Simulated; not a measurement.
Values are calculated unless marked as measured or tabulated.
All-electron atom: Ra0.4+ in [Xe] 4f14 5d10 6s(up 1, down 0.6) 6p6 7s2 (fractional occupations, a model configuration).

Code: a radial shooting solver on a logarithmic mesh with Libxc functionals. Model: scalar-relativistic Kohn-Sham, LDA (Slater exchange, Perdew-Wang correlation), spin-polarised, spherical densities, finite nucleus; Fermi nuclear charge, rms radius 5.7211 fm.

Energy parts (eV):
part                       energy
total                  -678915.10
kinetic                 783790.61
electron-nucleus      -1706605.86
Hartree                 255418.50
exchange-correlation    -11518.34

Orbitals (lengths in bohr, moments of r in powers of bohr; r(max) is where P^2 peaks):
\begin{tabular}{lrrrr}
orbital & occ. & eigenvalue (eV) & r(max) & <r^4> \\ \hline
1s up & 1 & -104046.4 & 0.008793 & 2.480e-07 \\
1s down & 1 & -104046.3 & 0.008793 & 2.480e-07 \\
2s up & 1 & -19129.00 & 0.05170 & 0.00003469 \\
2s down & 1 & -19128.99 & 0.05170 & 0.00003469 \\
2p up & 3 & -16134.77 & 0.04365 & 0.00003026 \\
2p down & 3 & -16134.76 & 0.04365 & 0.00003026 \\
3s up & 1 & -4748.445 & 0.1460 & 0.001230 \\
3s down & 1 & -4748.431 & 0.1460 & 0.001230 \\
3p up & 3 & -3906.858 & 0.1476 & 0.001422 \\
3p down & 3 & -3906.843 & 0.1476 & 0.001422 \\
3d up & 5 & -3122.668 & 0.1204 & 0.001093 \\
3d down & 5 & -3122.654 & 0.1204 & 0.001093 \\
4s up & 1 & -1167.508 & 0.3261 & 0.02561 \\
4s down & 1 & -1167.486 & 0.3261 & 0.02561 \\
4p up & 3 & -891.9274 & 0.3465 & 0.03497 \\
4p down & 3 & -891.9033 & 0.3465 & 0.03497 \\
4d up & 5 & -596.7466 & 0.3504 & 0.04492 \\
4d down & 5 & -596.7201 & 0.3504 & 0.04492 \\
4f up & 7 & -277.4722 & 0.3076 & 0.05760 \\
4f down & 7 & -277.4448 & 0.3076 & 0.05759 \\
5s up & 1 & -246.8586 & 0.6882 & 0.5048 \\
5s down & 1 & -246.8040 & 0.6882 & 0.5045 \\
5p up & 3 & -164.2038 & 0.7647 & 0.8442 \\
5p down & 3 & -164.1323 & 0.7647 & 0.8430 \\
5d up & 5 & -73.8008 & 0.8814 & 1.966 \\
5d down & 5 & -73.6744 & 0.8812 & 1.959 \\
6s up & 1 & -39.2499 & 1.510 & 13.71 \\
6s down & 0.6 & -38.9753 & 1.510 & 13.78 \\
6p up & 3 & -20.4305 & 1.815 & 34.58 \\
6p down & 3 & -20.2112 & 1.818 & 35.07 \\
7s up & 1 & -5.6251 & 3.822 & 661.6 \\
7s down & 1 & -5.6041 & 3.832 & 667.5 \\
\end{tabular}

The highest occupied level is 7s down at -5.604 eV. The electron density at the nucleus is 4.827e+06 e/bohr^3 (large components only). The spin density at the nucleus is 335.8 e/bohr^3 (1s 1.0, 2s 0.2, 3s 0.1, 4s -0.1, 5s -0.5, 6s 334.6, 7s 0.5). Summed over all electrons, <r^2> = 98.98 bohr^2, which gives a Langevin (diamagnetic) susceptibility term of -78.4 x 10^-6 cm^3/mol.

The run behind this took 0.4 s (wall time) on one thread (processor not recorded).
